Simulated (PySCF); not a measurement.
**SiGe2H8O3**

The system: SiGe2H8O3, a small molecule; neutral, singlet. The structure, one conformer, was relaxed in the gas phase by PBE0-D3(BJ)/def2-SVP. No frequency run checks that it is a minimum.

SMILES: [OH][Ge]([OH])([GeH3])[O][SiH3]

```csv
atom,x (Å),y (Å),z (Å)
Ge1,-0.232,0.552,-0.687
O2,1.144,-0.516,-0.317
Si3,1.845,-1.112,1.065
Ge4,-2.236,-0.022,0.527
O5,-0.343,0.424,-2.449
O6,0.185,2.221,-0.284
H7,0.818,-1.272,2.144
H8,2.921,-0.201,1.559
H9,2.437,-2.447,0.760
H10,-2.016,0.245,2.023
H11,-3.397,0.832,0.001
H12,-2.537,-1.513,0.306
H13,0.272,-0.245,-2.774
H14,0.781,2.612,-0.935
```

Shieldings: GIAO PBE0/pcSseg-1. Shifts are against computed references at the same level: H TMS (σ 31.27 ppm), Si TMS (σ 352.0 ppm). Core levels by delta-SCF with SCAN, pcX-2 on the ionised atom and pcseg-1 elsewhere, spin-free X2C (2p3/2 is the spin-free 2p value less a third of a first-order spin-orbit splitting); from the vacuum level, for chosen atoms.

Give the shieldings and core levels atom by atom.


| atoms | bonded to | σ (ppm) | δ (ppm) | core level (eV) |
| --- | --- | --- | --- | --- |
| Ge1 | 1 Ge + 3 O | 1280.7 | - | - |
| O2 | 1 Ge + 1 Si | 260.9 | - | 1s 537.35 |
| Si3 | 1 O + 3 H | 389.6 | -37.6 | 2p3/2 107.35 |
| Ge4 | 1 Ge + 3 H | 1676.3 | - | - |
| O5 | 1 Ge + 1 H | 263.8 | - | 1s 538.04 |
| O6 | 1 Ge + 1 H | 253.1 | - | 1s 537.99 |
| H7 H8 H9 | 1 Si | 26.27 | 5.00 | - |
| H10 H11 H12 | 1 Ge | 27.50 | 3.77 | - |
| H13 | 1 O | 29.85 | 1.42 | - |
| H14 | 1 O | 29.60 | 1.67 | - |

Values are those of this one static structure, with the three H of a rotating XH3 group averaged; atoms that internal rotation interchanges would show their mean in an NMR spectrum.

Which of O2, O5, O6 holds its core electrons tightest, and by how much against the loosest?

O5 (bonded to 1 Ge + 1 H), by 0.70 eV over O2 (bonded to 1 Ge + 1 Si).

By CAM-B3LYP/def2-SVPD (TDDFT singlets, Tamm-Dancoff triplets, ionisation by delta-SCF), where does absorption start, and what does vertical ionisation take?

The lowest singlet lies at 7.02 eV (f 0.234), the lowest triplet at 6.36 eV; vertical ionisation takes 10.35 eV.

Shieldings and excitations lack spin-orbit coupling, which matters at and next to atoms heavier than Zn.

Timing: 3 timed runs behind this (inputs of 14 atoms) needed 39 s to 6.6 min of wall time each, on one thread of Arm Neoverse V1. Of these: PBE0/pcSseg-1 NMR shielding, 39 s; TDDFT CAM-B3LYP/def2-SVPD, 6.6 min. This isn't a like-for-like benchmark. The hosts were shared with other jobs.
